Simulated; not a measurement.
trans-NiCl2(CO)2 (NiC2Cl2O2), 7 atoms. Hardware: 4 threads of Arm Neoverse V2 on a shared host.

Correlated methods freeze 19 core orbitals; core or outer-core shells of Ni are correlated, in sets that lack core-valence functions.

(1) How many basis functions does each of these runs have, and roughly what does it cost? PBE-D4/def2-TZVP, charge 0 singlet, energy and forces, from earlier orbitals; MP2/def2-TZVP, charge 0 singlet, energy, from earlier orbitals; HSE06-D4/def2-TZVP, charge 0 singlet, energy, from earlier orbitals; r2SCAN-D4/def2-TZVP, charge 0 singlet, energy, from earlier orbitals; PBE0-D4/def2-SVP, charge 0 singlet, relaxation, 5 steps; LDA (SPW92)/def2-TZVP, charge 0 singlet, energy, from earlier orbitals; ωB97X-V/def2-TZVP, charge 0 singlet, energy, from earlier orbitals; PBE-D4/def2-SVP, charge 0 singlet, energy, from earlier orbitals; PBE0-D4/def2-SVP, charge 0 singlet, energy, from earlier orbitals; PBE0-D4/def2-TZVP, charge 0 singlet, energy, from earlier orbitals; CCSD(T)/def2-SVP, charge 0 singlet, energy, from earlier orbitals.

## Answers

(1) Other jobs shared the machine, so times can vary by a factor of up to 3. A dash marks memory too small to be measured apart from the calling script's.

| run | functions | fitting or Cholesky vectors | wall time | peak host memory (GiB) |
| --- | --- | --- | --- | --- |
| PBE-D4/def2-SVP, charge 0 singlet, energy, from earlier orbitals | 123 | 1384 | 1.2 s | – |
| LDA (SPW92)/def2-TZVP, charge 0 singlet, energy, from earlier orbitals | 243 | 1621 | 1.6 s | – |
| PBE0-D4/def2-SVP, charge 0 singlet, energy, from earlier orbitals | 123 | 1208 | 1.9 s | – |
| PBE-D4/def2-TZVP, charge 0 singlet, energy and forces, from earlier orbitals | 243 | 1621 | 3.3 s | – |
| HSE06-D4/def2-TZVP, charge 0 singlet, energy, from earlier orbitals | 243 | 1736 | 5.5 s | 0.95 |
| PBE0-D4/def2-TZVP, charge 0 singlet, energy, from earlier orbitals | 243 | 1736 | 6 s | 0.91 |
| r2SCAN-D4/def2-TZVP, charge 0 singlet, energy, from earlier orbitals | 243 | 1621 | 6.5 s | – |
| MP2/def2-TZVP, charge 0 singlet, energy, from earlier orbitals | 243 | 1668 | 9 s | 0.79 |
| PBE0-D4/def2-SVP, charge 0 singlet, relaxation, 5 steps | 123 | 1329 | 10 s | – |
| ωB97X-V/def2-TZVP, charge 0 singlet, energy, from earlier orbitals | 243 | 1700 | 12 s | 1.1 |
| CCSD(T)/def2-SVP, charge 0 singlet, energy, from earlier orbitals | 123 | 1208 | 22 s | 0.77 |
